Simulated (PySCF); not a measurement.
Family: strange bonding at carbon and silicon. Gas-phase values, no solvent. Each species was relaxed from one start; no search for lower structures was made at this level. Strings in code marks are SMILES.

The HOMO–LUMO gap from two functionals at the same geometries (B3LYP-D3(BJ)/def2-SVP), both in PySCF: PBE-D3(BJ)/def2-SVP and B3LYP-D3(BJ)/def2-SVP. B3LYP has the VWN-RPA correlation part, as in Gaussian. 

| species | PBE-D3(BJ)/def2-SVP (eV) | B3LYP-D3(BJ)/def2-SVP (eV) |
|---|---|---|
| [1.1.1]propellane `C1C23CC12C3` | 5.74 | 7.41 |
| pentasila[1.1.1]propellane `[SiH2]1[Si]23[SiH2][Si]12[SiH2]3` | 3.02 | 4.19 |
| diboryne with two imidazolylidenes `[B-](#[B-]c1[nH]cc[nH+]1)c1[nH]cc[nH+]1` | 2.08 | 3.24 |
| disilyne with silyl groups, drawn as `[SiH3][Si]#[Si][SiH3]` but relaxed to a folded form with both silyl groups leaning over the central Si–Si bond, not the open trans-bent disilyne | 2.29 | 3.63 |
| twistane `C1CC2CC3CCC2CC13` | 6.85 | 8.50 |

Over these rows, drawn at random from the members with no instability flagged (it was tested for open shells, ions and some series alone), PBE minus B3LYP-D3(BJ): mean -1.40 eV, from -1.67 eV to -1.17 eV.
